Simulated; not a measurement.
Reaction (formal exchange of groups at the Si–H bond): `N[SiH2][SiH](N)Cl` + `OC(F)(F)Cl` → `N[Si@H](Cl)[Si@@H](N)O` + `FC(F)Cl`

Gas-phase electronic energies from the program, PBE0-D4/def2-TZVP geometries. CBS: MP2 limit from def2 TZ/QZ plus the TZ coupled-cluster correction, frozen cores. DFT in def2-TZVPP. B3LYP here is the variant with VWN-RPA as its local correlation; programs differ in this. Each species was taken in one conformer, which may not be the lowest.

| level | ΔE (kJ/mol) | difference from CCSD(T)/CBS |
| --- | --- | --- |
| PBE-D4 | -134.1 | 11.1 |
| r2SCAN-D4 | -136.9 | 8.3 |
| PBE0-D4 | -133.7 | 11.5 |
| B3LYP-D4 | -143.8 | 1.4 |
| ωB97X-V | -133.9 | 11.3 |
| ωB97M-V | -137.6 | 7.6 |
| B2PLYP | -144.3 | 0.9 |
| PBE | -132.7 | 12.5 |
| r2SCAN | -136.4 | 8.8 |
| PBE0 | -132.4 | 12.8 |
| B3LYP | -141.7 | 3.5 |
| HF/def2-TZVPP | -138.6 | 6.6 |
| MP2/def2-TZVPP | -146.9 | -1.7 |
| SCS-MP2/def2-TZVPP | -145.5 | -0.3 |
| CCSD/def2-TZVPP | -140.7 | 4.5 |
| CCSD(T)/def2-TZVPP | -140.2 | 5.0 |
| HF/def2-QZVPP | -140.2 | 5.0 |
| MP2/def2-QZVPP | -150.3 | -5.1 |
| SCS-MP2/def2-QZVPP | -149.0 | -3.8 |
| HF/CBS(def2) | -140.5 | 4.7 |
| MP2/CBS(def2) | -151.9 | -6.7 |
| CCSD/CBS(def2) | -145.7 | -0.5 |
| CCSD(T)/CBS | -145.2 | 0 |

Largest T1 diagnostic among the species: 0.011.

CCSD(T)/CBS has its own doubt, a few kJ/mol and more with outer-core shells, so smaller differences from it don't rank the levels.

Wall-clock times of runs on species here (5 to 13 atoms): PBE-D4/def2-TZVPP single point (4 runs), 1.6 to 9.5 s each on 2 to 4 threads, plus one NVIDIA H100 GPU for one of the runs; PBE0-D4/def2-TZVP vibrational analysis (3 runs), 28 s to 2.7 min each on 2 to 4 threads. They ran on various AMD EPYC and Arm Neoverse processors (where recorded). Some hosts and some GPUs were shared, so the times are rough. The program was a development build.
